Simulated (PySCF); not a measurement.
Dipole moment (D) of eight silicon and germanium compounds: PBE beside M06-2X, computed with PySCF for isolated molecules in the bases named; differences from unrounded values. The eight are the first of their class met in an unordered collection, after screening for sound electronic states; none was chosen by its value, except that the dipole had to exceed 0.05 D. Each molecule has one DFT geometry for both levels.

| molecule | basis | M06-2X | PBE | difference |
|---|---|---|---|---|
| F₂H₅NOSi₂, SMILES N[SiH2]O[SiH](F)F | def2-TZVP | 2.27 | 2.26 | -0.01 |
| C₄H₁₀Si₂, SMILES C=C[Si@H]1CC[SiH2]1 | def2-TZVP | 0.67 | 0.79 | 0.12 |
| C₄H₁₁NSi, SMILES C/C=C/[Si@H](C)N | def2-TZVP | 1.52 | 1.54 | 0.01 |
| CH4FNOSi2, SMILES [Si@H]1(F)N=CO[SiH2]1 | def2-TZVP | 2.24 | 1.95 | -0.29 |
| C₂H₅FO₂Si, SMILES C1OC(F)(O1)[SiH3] | def2-TZVP | 1.88 | 1.66 | -0.22 |
| AsH5O3Si, SMILES O[Si](O)(O)[AsH2] | def2-TZVP | 1.96 | 1.86 | -0.10 |
| dichloro(disilanyl)silane (Cl₂H₆Si₃), SMILES [SiH3][SiH2][SiH](Cl)Cl | def2-TZVP | 1.76 | 1.45 | -0.32 |
| C4H12Si2, SMILES C1CC[SiH2][SiH2]C1 | def2-TZVP | 1.08 | 1.37 | 0.29 |

PBE lies below M06-2X in 5 and above it in 3 of the eight; the mean signed difference is -0.07 and the largest -0.32 D.
